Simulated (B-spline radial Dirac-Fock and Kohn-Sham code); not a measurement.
# Fr⁺: non-radiative channels of the N7 vacancy

System: the Fr⁺ ion, [Xe] 4f14 5d10 6s2 6p6, inside a Watson sphere of charge -1 and radius 1.8 Å (a model of the Madelung potential; inside it an electron's potential energy is raised by 8.0 eV).

Model: independent-particle rates on relativistic LDA orbitals of the hole state (multipoles up to L = 3, Coulomb Auger matrix elements, transition energies from Dirac-Fock). Program: an atomic code on a B-spline grid. Kinetic energies are configuration averages from the vacuum level; the two-hole energies are estimated from single-hole states.

```
transition  kinetic energy (eV)  width (meV)  share (%)
   N7-O3O4                23.52         8.37        7.1
   N7-O3O5                29.79         27.1       23.1
   N7-O3P1                60.39         4.94        4.2
   N7-O3P3                83.43         5.89        5.0
   N7-O4O4                108.4         1.86        1.6
   N7-O4O5                113.3         23.4       19.9
   N7-O5O5                118.7         25.9       22.0
   N7-O5P1                149.6         1.95        1.7
   N7-O4P3                167.4         3.45        2.9
   N7-O5P3                172.5         7.86        6.7
```

The listed channels hold 94 % of the non-radiative rate. Summed by principal shells, of 0.118 eV in all: NOO 73.7 %, NOP 25.8 %, NPP 0.5 %.

Values without a named source are computed, but for edge energies of neutral atoms, which are taken from tables.
